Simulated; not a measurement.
Reaction (isomerisation): `C[CH](N)[GaH2]` → `C[N](C)[GaH2]`

Computed with an electronic-structure code on PBE0-D4/def2-TZVP structures; ΔE is electronic, products minus reactants. CCSD(T)/CBS adds triple-zeta CCSD(T) − MP2 to the extrapolated MP2 energy (def2 sets, frozen cores). Functionals use def2-TZVPP. For Ga outer-core shells are correlated without core-valence functions, which leaves a few kJ/mol of doubt a bond. Scalar relativity is left out up to krypton. Each species was taken in one conformer, which may not be the lowest. Close contacts that the SMILES don't draw, and that count in the energies: Ga···N 2.54 Å in `C[CH](N)[GaH2]`.

```tsv
level	ΔE (kcal/mol)	difference from CCSD(T)/CBS
PBE-D4	-11.4	1.5
revPBE-D4	-11.8	1.1
BLYP-D4	-13.4	-0.5
BHLYP-D4	-15.1	-2.2
B2PLYP	-14.4	-1.5
revPBE	-11.4	1.5
r2SCAN	-12.4	0.5
r2SCAN0	-12.9	0.0
BHLYP	-15.1	-2.2
MP2/def2-SVP	-17.3	-4.4
CCSD(T)/def2-SVP	-17.7	-4.8
HF/def2-TZVPP	-17.2	-4.3
MP2/def2-TZVPP	-14.3	-1.4
CCSD(T)/def2-TZVPP	-14.3	-1.4
HF/def2-QZVPP	-17.4	-4.5
SCS-MP2/def2-QZVPP	-14.6	-1.7
CCSD(T)/CBS	-12.9	0
```

Largest T1 diagnostic among the species: 0.015.

From BLYP to BHLYP (50 % exact exchange), in def2-TZVPP and without D4, ΔE moves by −1.8 kcal/mol. In def2-TZVPP, CCSD(T) changes the Hartree–Fock value by +2.9 kcal/mol (the triples alone add +0.3 kcal/mol) and MP2 changes it by +2.9 kcal/mol.

CCSD(T)/CBS has its own doubt, a few kJ/mol and more with outer-core shells, so smaller differences from it don't rank the levels.

Wall-clock times of runs on species here (12 atoms): BLYP-D4/def2-TZVPP single point (2 runs), 2.7 to 3.4 s each on 2 to 4 threads; PBE0-D4/def2-TZVP vibrational analysis (2 runs), 2 to 2.8 min each on 2 to 4 threads, plus one NVIDIA H100 GPU for one of the runs. They ran on AMD EPYC 7R13 or Arm Neoverse V1. The hosts and some GPUs were shared with other jobs. The program was a development build.
